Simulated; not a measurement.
Saddle point of C2H7BO2, singlet (C₂H₇BO₂ ([CH3][O][B]([CH3])[OH]) → C₂H₅BO ([CH3][B]1[CH2][O]1) + H₂O (still joined by a long B–O bond); bonds formed: B1–C4, O2–H5; bonds broken: C4–H5; bonds weakened to dative contacts: B1–O2), PBE0-D4/def2-TZVP structure:

```xyz
12
angstrom
B -0.0199 -0.1774 -0.2346
O 1.4814 0.1783 -0.6709
O -0.1656 -1.4475 0.3085
C 0.2156 -0.5163 1.3581
H 1.2179 0.2545 0.4847
C -1.0933 0.7077 -0.9450
H 1.9605 -0.6478 -0.8133
H 1.0942 -0.8711 1.9024
H -0.5961 -0.2351 2.0264
H -1.2082 0.3787 -1.9837
H -2.0681 0.6120 -0.4624
H -0.8183 1.7640 -0.9702
```

Energies are electronic, without zero-point energy. Barriers and step energies count from the start structure reached by relaxing down the imaginary mode; all methods use the PBE0-D4 structures, on which another method's saddle can fall below an end. Program: an electronic-structure code. Basis: def2-TZVPP, with def2-QZVPP for the basis limit. Cores are frozen in the correlated methods. B3LYP uses VWN-RPA correlation. Extrapolation: Hartree–Fock as exp(−7.88 √X), correlation as X^−2.97.

| method | barrier (kcal/mol) | step energy (kcal/mol) |
| --- | --- | --- |
| SPW92 | 70.77 | 61.27 |
| PBE-D4 | ? | 61.16 |
| BLYP-D4 | 82.55 | 65.22 |
| r2SCAN-D4 | 80.05 | 64.44 |
| B97M-V | ? | 65.33 |
| PBE0-D4 | 80.16 | 64.10 |
| B3LYP-D4 | 86.25 | 67.44 |
| r2SCAN0-D4 | 83.43 | 66.25 |
| BHLYP-D4 | 93.02 | 71.22 |
| CAM-B3LYP-D4 | 87.34 | 68.30 |
| wB97X-V | 84.13 | 65.45 |
| wB97M-V | 83.31 | 64.68 |
| B2PLYP | 86.06 | 67.01 |
| PBE-QIDH | 83.30 | 65.66 |
| RPA on PBE | 83.55 | 64.28 |
| HF | ? | 77.01 |
| MP2 | 82.23 | 64.48 |
| CCSD | 88.25 | 67.17 |
| CCSD(T) | 84.82 | 65.44 |

Task: Fill in the withheld barriers. (To be estimated.)

Result: Computed: B97M-V 83.97; PBE-D4 74.91; HF 105.60 kcal/mol. Each is the energy of the saddle less that of the start structure, by the same method.

For comparison, the barrier by CCSD(T) at an estimated basis limit (MP2 extrapolated from triple and quadruple zeta, plus CCSD(T) − MP2 in triple zeta) is 85.51 kcal/mol.

T1 diagnostic: at most 0.012.

Labels in which every atom is bracketed show which atoms are joined, not bond orders.

For scale, one of the runs: CCSD(T)/def2-TZVPP, 253 basis functions, launched by `dft run in.yaml --threads 4 --pin off --events-out ev --progress --plain --max-ram 9574MiB`. The run took 2.5 min on 4 CPU threads of an Arm Neoverse V2 (shared host), with 6 GiB of host memory at its peak.
